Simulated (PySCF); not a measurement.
Screening by computed properties: pick the candidate that meets the target.

Species are written as SMILES; each is one conformer at its optimised geometry, gas phase, non-relativistic unless stated. Electronic properties by PySCF.

Dipoles, sizes and rotational constants follow the conformer. The torsions of the flexible species, by atom-mapped SMILES:
- `[CH3:1][C:2]([CH3:3])=[CH:4][C:5]([NH2:6])=[O:7]`: C2–C4–C5–N6 179°, H–N6–C5–C4 2°, H–N6–C5–C4 179°
- `[CH2:1]=[CH:2]/[C:3]([F:4])=[C:5](/[F:6])[CH:7]=[CH2:8]`: C1–C2–C3–F4 1°, C3–C5–C7–C8 180°
- `[CH3:1][C:2](=[O:3])[N:4]=[C:5]([CH3:6])[CH3:7]`: C1–C2–N4–C5 117°
- `[CH2:1]=[C:2]([F:3])/[CH:4]=[CH:5]/[CH:6]=[CH:7]\[F:8]`: C1–C2–C4–C5 180°, C4–C5–C6–C7 -179°

The conformers of `CN1CCCC1=O` aren't listed.

Question: Wanted: lowest singlet excitation between 4.76 eV and 4.9 eV (TDDFT CAM-B3LYP/def2-SVPD) and smallest rotational constant below 10 GHz (PBE0-D3(BJ)/def2-SVP), at PBE0-D3(BJ)/def2-SVP geometries. Which candidate meets both?
A. `C=C/C(F)=C(/F)C=C` (C6H6F2)
B. `CC(C)=CC(N)=O` (C5H9NO)
C. `CC(=O)N=C(C)C` (C5H9NO)
D. `NB` (BH4N)

Answer: A. Computed values:
```
                   species  lowest singlet excitation  smallest rotational constant
    CC(=O)N=C(C)C (C5H9NO)                    4.70 eV                     1.516 GHz
C=C/C(F)=C(/F)C=C (C6H6F2)                    4.82 eV                     0.994 GHz
    CC(C)=CC(N)=O (C5H9NO)                    4.92 eV                     1.305 GHz
                 NB (BH4N)                    7.22 eV                    22.925 GHz
```

Question: Wanted: electronic spatial extent ⟨r²⟩ about the centre of nuclear charge below 500 bohr² (CAM-B3LYP/def2-SVPD) and static isotropic polarisability below 80 au (CAM-B3LYP/def2-SVPD), at PBE0-D3(BJ)/def2-SVP geometries. Which candidate meets both?
A. `C=C/C(F)=C(/F)C=C` (C6H6F2)
B. `C=C(F)/C=C/C=C\F` (C6H6F2)
C. `CC(C)=CC(N)=O` (C5H9NO)
D. `CC(=O)N=C(C)C` (C5H9NO)
E. `BN` (BH4N)

Answer: E. Computed values:
```
                   species  electronic spatial extent ⟨r²⟩ about the centre of nuclear charge  static isotropic polarisability
                 BN (BH4N)                                                           88 bohr²                          26.2 au
    CC(=O)N=C(C)C (C5H9NO)                                                          886 bohr²                          73.1 au
    CC(C)=CC(N)=O (C5H9NO)                                                          918 bohr²                          76.1 au
C=C/C(F)=C(/F)C=C (C6H6F2)                                                         1110 bohr²                          90.3 au
 C=C(F)/C=C/C=C\F (C6H6F2)                                                         1421 bohr²                          92.0 au
```

Question: Wanted: vertical ionisation energy below 8.7 eV (ΔSCF CAM-B3LYP/def2-SVPD) and lowest triplet excitation (Tamm–Dancoff) below 5 eV (TDA CAM-B3LYP/def2-SVPD), at PBE0-D3(BJ)/def2-SVP geometries. Which candidate meets both?
A. `C=C(F)/C=C/C=C\F` (C6H6F2)
B. `C1=CCC=C([C@H]1F)F` (C6H6F2)
C. `NB` (BH4N)
D. `CN1CCCC1=O` (C5H9NO)

Answer: A. Computed values:
```
                    species  vertical ionisation energy  lowest triplet excitation (Tamm–Dancoff)
  C=C(F)/C=C/C=C\F (C6H6F2)                     8.33 eV                                   2.51 eV
        CN1CCCC1=O (C5H9NO)                     9.05 eV                                   5.27 eV
C1=CCC=C([C@H]1F)F (C6H6F2)                     9.72 eV                                   4.28 eV
                  NB (BH4N)                    11.47 eV                                   6.25 eV
```

Wall times with 6 to 16 atoms in the input: PBE0-D3(BJ)/def2-SVP geometry optimisation (4 runs), 3.8 s to 2 min each; TDDFT CAM-B3LYP/def2-SVPD (7 runs), 6.3 s to 4.9 min each. They ran on one thread of various Arm Neoverse and Intel Xeon processors (where recorded). Each time covers all that its run computed. Some hosts were shared with other jobs.
